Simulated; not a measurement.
Results of a calculation; reference values are marked as such.
Dynamic dipole polarisability and lines of the caesium ion Cs+, [Xe]. Level of theory: scalar-relativistic Kohn-Sham, exchange-only LDA, spin-polarised, spherical densities, finite nucleus; Fermi nuclear charge, rms radius of each element as measured or else 0.836 A^(1/3) + 0.57 fm (a radial shooting solver on a logarithmic mesh with Libxc functionals). Time-dependent linear response with the Hartree and adiabatic exchange-only LDA kernel, continuum included through the Sternheimer equations, no spin-orbit coupling, so fine structure and intercombination lines are absent. Lines are the poles of the dipole polarisability below minus the highest occupied eigenvalue, found on a grid refined at the orbital gaps; the lowest seven at most are given, and weak or close lines can be missed. The first line takes the name of the lowest orbital gap if no other gap lies below it; otherwise a line is named after a gap within 0.6 % of it, if that gap stands alone.

| photon energy (eV) | alpha (bohr^3) |
|---|---|
| 0 | 16.80 |
| 1.435 | 16.92 |
| 3.157 | 17.39 |
| 4.878 | 18.31 |
| 6.600 | 19.85 |
| 8.322 | 22.46 |
| 10.044 | 27.43 |
| 11.766 | 44.05 |
| 13.488 | 29.76 |
| 15.209 | 505.7 |

Lines (eV, oscillator strength): 12.524 (99.00 nm, 5p-6s), f = 0.408; 15.286 (81.11 nm, unassigned), f = 1.49; 15.731 (78.81 nm, 5p-7s), f = 0.137; 16.418 (75.52 nm, unassigned), f = 0.324; 16.544 (74.94 nm, unassigned), f = 0.0520. Higher lines, where found, are left out when the end of the mesh affects them. Those listed give 48 % of the static polarisability (sum of f/w^2). Orbital energy gaps for comparison: 5p-6s 12.446 eV; 5p-5d 13.891 eV; 5p-7s 15.709 eV; 5p-6d 16.202 eV; 5p-8s 16.535 eV. At laser wavelengths: 1550 nm 16.83, 1064 nm 16.87, 780 nm 16.94, 532 nm 17.11, 355 nm 17.53, 266 nm 18.16, 193 nm 19.66 bohr^3.

The run behind this took 16 s of wall time on one thread (processor not recorded).
